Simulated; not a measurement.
Results of a calculation; reference values are marked as such.
Species: Ac45+. Configuration: [Kr] 4d8. Level of theory: non-relativistic Kohn-Sham, LB94 model potential, spin-polarised, spherical densities, point nucleus; open shells are filled with parallel spins first (spin-orbit coupling, left out, can overturn this in heavy ions); relativity is left out, which matters for an element this heavy (a radial shooting solver on a logarithmic mesh with Libxc functionals).

Normalised radial functions P(r) = r R(r), r in bohr:

r	4s down	4d down
0.0009127	0.1281	0.0000
0.001308	0.1771	0.0001
0.001875	0.2408	0.0002
0.002688	0.3196	0.0004
0.003852	0.4089	0.0013
0.005521	0.4939	0.0036
0.007914	0.5429	0.0098
0.01134	0.5014	0.0262
0.01626	0.3000	0.0667
0.0233	-0.1008	0.1600
0.03367	-0.6181	0.3571
0.04826	-0.8828	0.6876
0.06917	-0.4357	1.0891
0.09915	0.6806	1.2453
0.1421	1.2554	0.6410
0.2037	0.0152	-0.7876
0.292	-1.7986	-1.9197
0.4185	-1.7565	-1.5964
0.5998	-0.5727	-0.5531
0.8597	-0.0536	-0.0632

4s down: eigenvalue -2766.7 eV, 3 radial nodes at r = 0.0216, 0.0806, 0.204 bohr, <r> = 0.351 bohr, 90 % of the charge inside 0.495 bohr. 4d down: eigenvalue -2438.1 eV, 1 radial node at r = 0.170 bohr, <r> = 0.335 bohr, 90 % of the charge inside 0.487 bohr.

Timing: the run behind this took 0.14 s of wall time on one thread (processor not recorded).
